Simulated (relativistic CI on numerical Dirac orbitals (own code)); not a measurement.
Line list: Electric-dipole lines, Ra⁷⁰⁺

These numbers are calculated, not measured: Dirac-Coulomb-Breit CI, separate exchange-only KLI orbitals for each configuration, a model potential for QED, unscaled Slater integrals (own radial code, finite nucleus).

CI space (outside the closed core [Ne]): 3s2 3p6, 3s2 3p5 3d, 3s 3p6 3d, 3s2 3p5 4s, 3s2 3p5 4p, 3s2 3p5 4d, 3s2 3p5 4f, 3s 3p6 4s, 3p6 3d2, 3p5 3d3, 3p5 3d2 4s, 3p5 3d2 4p, 3p5 3d2 4d, 3p5 3d2 4f, 3p6 3d 4s, 3p5 3d 4s2, 3p5 3d 4s 4p, 3p5 3d 4s 4d, 3p5 3d 4s 4f. Double excitations out of closed p, d and f shells are left out; levels of such configurations are missing from the list, as are those of other unlisted configurations, and high levels can miss mixing partners.

```tsv
λ vac (nm)	Lower	Upper	A (s⁻¹)	gf	Branching (%)
0.25000	3s2 3p6 1S_0 [1]	3s2 3p5 4d 3D°_1 [170]	2.01e+14	5.64e-01	98.7
0.29431	3s2 3p6 1S_0 [1]	3s2 3p5 4d 1P°_1 [127]	4.41e+14	1.72e+00	99.9
0.30819	3s2 3p5 3d 3F°_2 [10]	3s2 3p5 4f 3G_3 [173]	4.21e+14	4.20e+00	93.6
0.30828	3s2 3p5 3d 3P°_0 [2]	3s2 3p5 4f 3D_1 [138]	2.15e+14	9.18e-01	46.6
0.30857	3s2 3p5 3d 3F°_3 [4]	3s2 3p5 4f 3F_3 [142]	8.51e+13	8.51e-01	19.0
0.30873	3s2 3p5 3d 3P°_1 [3]	3s2 3p5 4f 3D_2 [141]	2.55e+14	1.82e+00	56.0
0.30901	3s2 3p5 3d 3D°_2 [5]	3s2 3p5 4f 3F_3 [142]	3.33e+14	3.34e+00	74.2
0.30907	3s2 3p5 3d 3F°_3 [4]	3s2 3p5 4f 3G_4 [140]	4.18e+14	5.39e+00	93.4
0.30940	3s2 3p5 3d 3D°_2 [5]	3s2 3p5 4f 3D_2 [141]	1.42e+14	1.02e+00	31.3
0.30946	3s2 3p5 3d 3P°_1 [3]	3s2 3p5 4f 3D_1 [138]	2.07e+14	8.94e-01	45.0
0.31103	3s2 3p5 3d 3D°_1 [11]	3s2 3p5 4f 3F_2 [174]	3.70e+14	2.68e+00	82.8
0.31945	3s2 3p5 3d 3F°_4 [6]	3s2 3p5 4f 3F_4 [151]	4.53e+13	6.24e-01	10.6
0.32009	3s2 3p5 3d 3P°_2 [12]	3s2 3p5 4f 3D_3 [175]	4.14e+14	4.45e+00	95.1
0.32043	3s2 3p5 3d 3F°_3 [13]	3s2 3p5 4f 3G_4 [176]	4.30e+14	5.96e+00	100.0
0.32051	3s2 3p5 3d 3F°_4 [6]	3s2 3p5 4f 3G_5 [147]	4.31e+14	7.30e+00	100.0
0.32055	3s2 3p5 3d 1D°_2 [7]	3s2 3p5 4f 1F_3 [149]	3.58e+14	3.86e+00	82.4
0.32120	3s2 3p5 3d 3D°_3 [8]	3s2 3p5 4f 3F_4 [151]	3.84e+14	5.34e+00	89.4
0.32170	3s2 3p5 3d 3D°_3 [8]	3s2 3p5 4f 1F_3 [149]	7.37e+13	8.00e-01	16.9
0.32385	3s2 3p5 3d 1P°_1 [9]	3s2 3p5 4f 1D_2 [153]	3.43e+14	2.70e+00	81.1
0.34636	3s2 3p6 1S_0 [1]	3s2 3p5 4s 1P°_1 [88]	7.24e+13	3.90e-01	99.7
0.34901	3p6 3d2 3F_2 [18]	3p5 3d2 4s 3G°_3 [188]	7.25e+13	9.26e-01	n/a
1.0486	3p6 3d2 3F_2 [18]	3p5 3d3 3D°_1 [107]	1.84e+13	9.12e-01	n/a
1.0601	3p6 3d2 1G_4 [22]	3p5 3d3 1F°_3 [124]	1.39e+13	1.64e+00	n/a
1.0636	3s2 3p6 1S_0 [1]	3s2 3p5 3d 3D°_1 [11]	1.46e+13	7.44e-01	100.0
1.0652	3p6 3d2 3F_3 [20]	3p5 3d3 3D°_2 [119]	1.40e+13	1.19e+00	n/a
1.0689	3p6 3d2 1G_4 [22]	3p5 3d3 1G°_4 [121]	1.66e+13	2.56e+00	n/a
1.0707	3p6 3d2 3P_2 [21]	3p5 3d3 3F°_3 [120]	8.14e+12	9.79e-01	n/a
1.0748	3p6 3d2 3F_4 [28]	3p5 3d3 3F°_4 [145]	1.24e+13	1.94e+00	n/a
1.0749	3p6 3d2 3F_4 [28]	3p5 3d3 3G°_5 [144]	1.21e+13	2.31e+00	n/a
1.0915	3p6 3d2 3F_2 [18]	3p5 3d3 3F°_2 [103]	1.02e+13	9.08e-01	n/a
1.1134	3s2 3p5 3d 1D°_2 [7]	3s 3p6 3d 1D_2 [17]	8.28e+12	7.70e-01	39.9
1.1237	3s2 3p5 3d 3F°_3 [4]	3s 3p6 3d 3D_2 [15]	1.49e+13	1.41e+00	69.9
1.1240	3s2 3p5 3d 3F°_4 [6]	3s 3p6 3d 3D_3 [16]	1.37e+13	1.81e+00	65.0
1.1274	3s2 3p5 3d 3D°_3 [8]	3s 3p6 3d 1D_2 [17]	6.56e+12	6.25e-01	31.6
1.1296	3s2 3p5 3d 3D°_2 [5]	3s 3p6 3d 3D_2 [15]	5.11e+12	4.88e-01	24.0
1.1299	3s2 3p5 3d 3P°_1 [3]	3s 3p6 3d 3D_1 [14]	8.45e+12	4.85e-01	40.5
1.1390	3s2 3p5 3d 3D°_2 [5]	3s 3p6 3d 3D_1 [14]	8.61e+12	5.02e-01	41.2
1.1460	3s2 3p5 3d 3D°_3 [8]	3s 3p6 3d 3D_3 [16]	5.51e+12	7.59e-01	26.1
1.1668	3s2 3p5 3d 1P°_1 [9]	3s 3p6 3d 1D_2 [17]	5.51e+12	5.62e-01	26.6
2.2850	3p6 3d2 1G_4 [22]	3p5 3d3 1F°_3 [85]	2.13e+12	1.17e+00	n/a
2.2866	3p6 3d2 3F_4 [28]	3p5 3d3 3D°_3 [100]	2.23e+12	1.22e+00	n/a
2.2927	3s2 3p6 1S_0 [1]	3s2 3p5 3d 1P°_1 [9]	2.20e+12	5.20e-01	100.0
2.3294	3p6 3d2 1G_4 [22]	3p5 3d3 1G°_4 [82]	2.16e+12	1.58e+00	n/a
2.3316	3p6 3d2 3F_2 [18]	3p5 3d3 3G°_3 [49]	1.46e+12	8.35e-01	n/a
2.3598	3p6 3d2 3F_4 [28]	3p5 3d3 3F°_4 [98]	1.92e+12	1.44e+00	n/a
```

Terms are leading LS components. Brackets give the number of a level in order of energy, since labels repeat. The list gives strong lines, with weight on those to low levels, without lines whose two gauges differ by over a factor of 2.5, among the lowest 200 of 1944 levels, so that lines to higher ones, which can be the strongest, are missing. Levels whose partners in the same complex of configurations lie outside the list can be far off, and so can their lines. Rates are taken at the computed energies, electric ones in the length gauge.

At this charge energies of transitions that change n are usually good to better than 1 %, and those within a shell (Δn = 0) to a few per cent.

Q: From the table, what is the radiative lifetime of 3s 3p6 3d 1D_2?

A: The listed rates from this level add up to about 2.04e+13 s⁻¹, 98 % of its decay; with all channels τ = 4.82e-14 s.

LS names give the leading component of a level, which can be under half, so a name can repeat, a term be missing and a line seem to break the LS rules.

Timing: the calculation behind this took 4.4 s on one thread of Intel Xeon Platinum 8259CL (Skylake/Cascade Lake). The host was shared, so the time is rough.
